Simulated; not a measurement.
The numbers below are computed, except where a source is named.
All-electron atom: Cf36+ in [Kr] 4d10 4f14 5s2. Level of theory: Dirac Kohn-Sham, LB94 model potential, spin-unpolarised, spherical densities, finite nucleus; Fermi nuclear charge, rms radius 5.84 fm (estimated from 0.836 A^(1/3) + 0.57 fm) (a radial shooting solver on a logarithmic mesh with Libxc functionals).

Radial electron density D(r) = 4 pi r^2 rho(r):

r (bohr),D(r) (e/bohr)
0.001624,57.24
0.002097,74.74
0.002709,94.92
0.0035,116.4
0.004557,137.1
0.005886,152.1
0.007604,158.2
0.009822,154.0
0.01269,143.5
0.01639,136.7
0.02117,145.2
0.02735,169.4
0.03533,190.3
0.04563,184.6
0.05895,160.5
0.07614,158.6
0.09836,183.3
0.1271,176.4
0.1641,131.3
0.212,120.7
0.2761,132.2
0.3566,96.46
0.4606,42.38
0.595,12.57
0.7686,2.342
0.9929,0.1804
1.283,0.003642

D(r) has 4 maxima, at r = 0.00779, 0.0383, 0.109, 0.265 bohr, and minima at 0.0165, 0.0681, 0.194 bohr, inside which lie 2.11, 10.86, 30.57 electrons.

Cost: the run behind this needed 0.17 s on one thread (processor not recorded).
